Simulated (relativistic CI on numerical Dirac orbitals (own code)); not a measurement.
**Cf¹⁵⁺: sensitivity of the levels to the model**

Base calculation: Dirac-Coulomb-Breit CI, orbitals from a KLI potential per configuration, model QED (radiative potential, 1s self-energy scaled to tabulated hydrogen-like ionisation energies), unscaled Slater integrals.

Configuration list (outside the closed core [Xe] 4f14 5d10): 5f3 6s2, 5f2 6s2 6p, 5f3 6s 6p, 5f5, 5f4 6s, 5f2 6s 6p2, 5f 6s2 6p 6d, 5f2 6s2 6d, 5f2 6s2 5g, 5f 6s2 6p 7s, 5f2 6s2 7s, 5f 6s2 6p2, 6s2 6p3, 5f 6s 6p3, 6s2 6p2 6d, 6s2 5g 6p2, 6s2 6p2 7s. Double excitations out of closed p, d and f shells are left out; levels of such configurations are missing from the list, as are those of other unlisted configurations, and high levels can miss mixing partners.

The lowest level and the first level of each name with at least 55 % of one term (blank where a level has no safe partner in the second run):

| Level | Base (cm⁻¹) | Shift (cm⁻¹) |
| --- | --- | --- |
| 5f 6s2 6p2 2F°_5/2 | 0.0 | 0.0 |
| 5f2 6s2 6p 4I°_9/2 | 14846.6 | +3848.9 |
| 5f2 6s2 6p 4G°_5/2 | 31426.1 | +3569.6 |
| 5f3 6s2 4I°_9/2 | 58953.3 | +7582.7 |
| 5f3 6s2 4I°_11/2 | 71139.0 | +8594.7 |
| 5f3 6s2 4I°_13/2 | 82797.0 | +8925.7 |
| 5f3 6s2 4I°_15/2 | 90826.0 | +9326.0 |
| 5f3 6s2 4G°_7/2 | 96796.4 | +8587.1 |
| 5f3 6s2 2P°_1/2 | 99693.6 | +7892.0 |
| 5f3 6s2 4F°_9/2 | 102030.4 | +8967.2 |
| 5f3 6s2 2H°_11/2 | 103486.0 | +8948.1 |
| 5f3 6s2 2K°_13/2 | 104068.2 | +8654.5 |
| 5f3 6s2 4G°_9/2 | 108048.2 | +9057.0 |
| 5f3 6s2 4D°_1/2 | 116567.0 | +7806.5 |

At this charge transitions that keep the count of f electrons are usually good to a few per cent. Terms inside the open d or f shell come out 10 to 20 % too wide with unscaled integrals. Levels and lines within the n = 5 or 6 shells can be off by up to 10 % or somewhat more, and those that change n by about 2 %, since core polarisation is missing. Levels that differ in their count of f electrons can be misplaced by several ten thousand cm⁻¹, since the correlation energy of f electrons is missing or only estimated; rates across such gaps can be off by orders of magnitude. The computed lowest level isn't the tabulated ground level, which NIST ASD gives as 5f3 °; for such ions that label comes from theory and may be the wrong one.

One thing was changed in a second run, which moved the levels as shown. Which?
A. QED terms removed
B. configuration mixing switched off
C. Breit term removed
D. valence Slater integrals scaled by 0.9

C. Breit term removed. The Breit term mainly narrows fine-structure intervals, so removing it widens them.

LS names give the leading component of a level, which can be under half, so a name can repeat, a term be missing and a line seem to break the LS rules.

Timing: of two timed runs behind this, the shorter took 1.5 s of wall time and the longer 1.7 s, on one thread of Intel Xeon 6975P-C (Granite Rapids). The hosts were shared with other jobs, which can slow a run.
